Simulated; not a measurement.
nido-B6H10 (Et for H, site b on B) (C₂H₁₄B₆), 22 atoms. Hardware: 4 threads of Arm Neoverse V2 on a shared host.

Correlated methods freeze 8 core orbitals.

How many basis functions does each of these runs have, and roughly what does it cost? B2PLYP/def2-TZVP, charge 0 singlet, energy, from earlier orbitals; LC-ωPBE/def2-TZVP, charge 0 singlet, energy, from earlier orbitals; PBE0-D4/def2-TZVP, charge 0 singlet, energy, from earlier orbitals; MP2/def2-TZVP, charge 0 singlet, energy, from earlier orbitals; PBE-D4/def2-TZVP, charge 0 singlet, energy and forces, from earlier orbitals; B97M-V/def2-TZVP, charge 0 singlet, energy, from earlier orbitals; RPA@PBE/def2-TZVP, charge 0 singlet, energy, from earlier orbitals; PBE-D4/def2-SVP, charge 0 singlet, energy, from earlier orbitals; r2SCAN-D4/def2-TZVP, charge 0 singlet, energy, from earlier orbitals; r2SCAN-D4/def2-SVP, charge 0 singlet, relaxation, 6 steps; HF/STO-3G, charge 0 singlet, energy; PBE0-D4/def2-SVP, charge 0 singlet, energy, from earlier orbitals.

Other jobs shared the machine, so times can vary by a factor of up to 3. A dash marks memory too small to be measured apart from the calling script's.

| run | functions | fitting or Cholesky vectors | wall time | peak host memory (GiB) |
| --- | --- | --- | --- | --- |
| HF/STO-3G, charge 0 singlet, energy | 54 | 747 | 0.25 s | – |
| PBE-D4/def2-SVP, charge 0 singlet, energy, from earlier orbitals | 182 | 2052 | 2.1 s | – |
| PBE0-D4/def2-SVP, charge 0 singlet, energy, from earlier orbitals | 182 | 2052 | 3 s | 0.55 |
| PBE-D4/def2-TZVP, charge 0 singlet, energy and forces, from earlier orbitals | 332 | 1990 | 5.5 s | 0.58 |
| LC-ωPBE/def2-TZVP, charge 0 singlet, energy, from earlier orbitals | 332 | 1990 | 5.5 s | 1 |
| PBE0-D4/def2-TZVP, charge 0 singlet, energy, from earlier orbitals | 332 | 1990 | 7.5 s | 1.2 |
| MP2/def2-TZVP, charge 0 singlet, energy, from earlier orbitals | 332 | 2229 | 7.5 s | 1.4 |
| r2SCAN-D4/def2-TZVP, charge 0 singlet, energy, from earlier orbitals | 332 | 1990 | 8.5 s | 0.63 |
| B2PLYP/def2-TZVP, charge 0 singlet, energy, from earlier orbitals | 332 | 2229 | 12 s | 1.4 |
| RPA@PBE/def2-TZVP, charge 0 singlet, energy, from earlier orbitals | 332 | 2229 | 13 s | 1.4 |
| r2SCAN-D4/def2-SVP, charge 0 singlet, relaxation, 6 steps | 182 | 2052 | 19 s | – |
| B97M-V/def2-TZVP, charge 0 singlet, energy, from earlier orbitals | 332 | 1990 | 20 s | 0.74 |
